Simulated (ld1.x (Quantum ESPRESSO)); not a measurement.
Building the TM potential for lawrencium (Lr) (PBE, fully relativistic).

lawrencium, norm-conserving Troullier–Martins (Kleinman–Bylander form), made with ld1.x (Quantum ESPRESSO) 7.5 (PBE, fully relativistic). Core [Xe] 4f14 5d10, reference 5f14 6s2 6p6 6d0 7s2 7p1. Waves: 6s (bound): rc 1.40 bohr; 6p (bound): rc 2.40 bohr; 6d (bound, empty): rc 2.50 bohr; 5f (bound): rc 1.20 bohr. Local part: all-electron potential smoothed inside 1.65 bohr (lloc = -1). Core correction: none.

Open shells are filled in proportion to 2j + 1 (rel_dist='average').

Occupied shells without a wave of their own: 7p, 7s. They enter only through the test configuration that unscreens the potential.

All-electron outer shells of the reference configuration (PBE, scalar-relativistic, ld1.x):

| shell | level (eV) | outermost node (bohr) | outermost maximum (bohr) |
| --- | --- | --- | --- |
| 5p | -321.88 | 0.34 | 0.58 |
| 5d | -160.60 | 0.36 | 0.64 |
| 6s | -73.69 | 0.62 | 1.07 |
| 6p | -32.35 | 0.72 | 1.32 |
| 5f | -14.33 | 0.35 | 0.76 |
| 7s | -6.57 | 1.40 | 2.83 |
| 6d | -2.95 | 0.86 | 2.02 |
| 7p | -1.90 | 1.84 | 4.27 |

Results:

```
Largest excitation error : -479 meV (all-electron minus pseudo) for 5f14 6s2 6p6 6d0 7s0 7p0, out of 7 test configurations
```

A Bessel basis up to 400 Ry misses an occupied level by 0.08 Ry, so cutoffs and ghosts were not judged.

Generation and tests took about 2.8 s on one core of a shared server CPU.
